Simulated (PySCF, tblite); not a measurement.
Species: C7H13BOSi.
Atom-mapped SMILES: `[CH3:1][SiH2:2][c:3]1[cH:4][cH:5][c:6]([B:7]([CH3:8])[CH3:9])[o:10]1` (hydrogens: H11, H12, H13 on C1; H14, H15 on Si2; H16 on C4; H17 on C5; H18, H19, H20 on C8; H21, H22, H23 on C9)

Cartesian coordinates in Å at the GFN2-xTB level; atoms count from 1:
```
atom  x, y, z in Å
C1     3.3447    1.1910   -0.3784
Si2    3.1340   -0.6495    0.0193
C3     1.2975   -1.0380   -0.0089
C4     0.5997   -2.2216   -0.0977
C5    -0.7587   -1.8874   -0.0503
C6    -0.8395   -0.5087    0.0660
B7    -2.0438    0.4400    0.1603
C8    -3.5129   -0.1384    0.1535
C9    -1.8053    1.9971    0.2700
O10    0.4299   -0.0198    0.0909
H11    2.7534    1.8052    0.2950
H12    3.0230    1.4149   -1.3920
H13    4.3820    1.4984   -0.2845
H14    3.6718   -0.9588    1.3522
H15    3.8003   -1.4940   -0.9807
H16    1.0322   -3.1982   -0.1859
H17   -1.5879   -2.5651   -0.0946
H18   -3.6004   -1.1193   -0.3055
H19   -3.8573   -0.2420    1.1830
H20   -4.2197    0.5277   -0.3367
H21   -2.5758    2.5039    0.8475
H22   -1.8357    2.4339   -0.7290
H23   -0.8363    2.2556    0.6897
```

Jobs on this species (23 atoms, 82 electrons) with PySCF (density fitting) and tblite. Hardware of each: one thread, Arm Neoverse N1 (aarch64) (shared host). The host was shared with other jobs, so the times are rough.

```tsv
level and settings	work	basis functions	SCF cycles	wall time
PBE0/pcSseg-1	shieldings, ring-centre shieldings, charges and field gradients, density and orbital grids written	242	?	?
GFN2-xTB	L-BFGS relaxation	–	–	–
GFN2-xTB	Hessian by finite differences	–	–	–
```

Task: Fill in the missing figures.

Result: 
- PBE0/pcSseg-1; shieldings, ring-centre shieldings, charges and field gradients, density and orbital grids written: 2.0 min, 14 SCF cycles
